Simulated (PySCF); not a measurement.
# Electron correlation in As⁻ (arsenic, charge -1)

[Ar] 3d10 4s2 4p4, high-spin 3P determinant. All numbers are calculated (PySCF 2.14, the non-relativistic Hamiltonian (point nucleus), in def2-TZVPPD (7s5p5d1f, 54 functions)). Frozen: [Ne]; 24 electrons correlated.

| level | correlation energy (mhartree) |
| --- | --- |
| CCSD | -318.69 |
| (T) | -9.99 |
| CCSD(T) | -328.68 |

Diagnostics: T1 = 0.0074, D1 = 0.0345, largest double amplitude 0.044.

Cost of the coupled-cluster step: roughly 15 core-seconds, for 24 correlated electrons.

This basis was not built for core-valence correlation, so the inner-shell part is incomplete.
